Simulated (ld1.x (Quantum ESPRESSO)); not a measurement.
**einsteinium (Es): variants of one TM potential**

Base potential:

- Element: Es
- Generator: ld1.x (Quantum ESPRESSO) 7.5
- Type: norm-conserving Troullier–Martins (Kleinman–Bylander form)
- Functional: PBE
- Relativity: fully relativistic
- Frozen core: [Xe] 4f14 5d10
- Valence charge: 21
- Reference configuration: 5f11 6s2 6p6 6d0 7s0 7p0 (charge +2)
- Partial waves: 6p (bound): rc 2.60 bohr; 6d (bound, empty): rc 0.85 bohr; 5f (bound): rc 1.55 bohr; 6s (bound): rc 1.55 bohr
- Local potential: the s channel
- Core correction: none

Open shells are filled in proportion to 2j + 1 (rel_dist='average').

All-electron outer shells of the reference configuration (PBE, scalar-relativistic, ld1.x):

```tsv
shell	level (eV)	outermost node (bohr)	outermost maximum (bohr)
5p	-286.56	0.36	0.62
5d	-145.95	0.38	0.69
6s	-72.77	0.67	1.17
6p	-39.05	0.77	1.43
5f	-19.02	0.38	0.84
7s	-15.57	1.52	2.91
6d	-13.07	0.93	2.13
7p	-9.98	1.95	3.88
```

Cutoffs, loose and tight: the cutoffs (Ry, on a coarse ladder) from which the occupation-weighted sum of valence levels, in a spherical-Bessel basis at the reference potential, stays within 10 and 1 mRy of its value at 400 Ry. They do not see the model core or the augmentation charge, which bear on the density cutoff. Test errors are all-electron minus pseudo excitation energies from the reference, over the configurations 5f11 6s2 6p6 6d0 7s2 7p0; 5f11 6s2 6p6 6d0 7s1 7p0; 5f10 6s2 6p6 6d0 7s0 7p0; 5f11 6s2 6p5 6d0 7s2 7p0; 5f9 6s2 6p6 6d0 7s0 7p0; 5f11 6s2 6p6 6d1 7s0 7p0; 5f12 6s2 6p6 6d0 7s0 7p0. A dash means not determined; rows that change the core or the reference have their own tests. The largest error is taken over the tests solved by every variant that gives reliable tests at all: 5f10 6s2 6p6 6d0 7s0 7p0; 5f11 6s2 6p5 6d0 7s2 7p0; 5f11 6s2 6p6 6d0 7s1 7p0; 5f11 6s2 6p6 6d0 7s2 7p0; 5f12 6s2 6p6 6d0 7s0 7p0; 5f9 6s2 6p6 6d0 7s0 7p0.

Cutoffs are not given where the Bessel-basis levels miss the radial ones by over 6 mRy, ghosts where they miss by over 20 mRy; a channel whose overlap is not positive is not tested.

For the base: The 6d radius (0.85 bohr) lies inside the outermost node of the all-electron wave (0.93 bohr), which a nodeless pseudo-wave cannot match soundly.

```tsv
change	outcome	bound ghosts	largest test error (meV)
base	generated	not determined	+439
all radii scaled by about 0.78 (s 1.20, p 2.02, d 0.66, f 1.20 bohr)	generated	not determined	+216
all radii scaled by about 0.90 (s 1.40, p 2.34, d 0.76, f 1.40 bohr)	generated	not determined	+206
```

Task: What comes out with this change to the base: all radii scaled by about 1.24 (s 1.92, p 3.22, d 1.06, f 1.92 bohr)?

Result: outcome: generated; bound ghosts: not determined; largest test error (meV): +2879.

Task: What comes out with this change to the base: all radii scaled by about 1.11 (s 1.72, p 2.86, d 0.94, f 1.72 bohr)?

Result: outcome: generated; bound ghosts: not determined; largest test error (meV): +1066.

Task: What comes out with this change to the base: all radii scaled by about 1.37 (s 2.12, p 3.58, d 1.16, f 2.12 bohr)?

Result: outcome: generated; bound ghosts: not determined; largest test error (meV): +5429.

Run times: 6 timed runs behind this needed 3.1 to 4.5 s of wall time each (median 3.2 s), on one thread (processor not recorded).
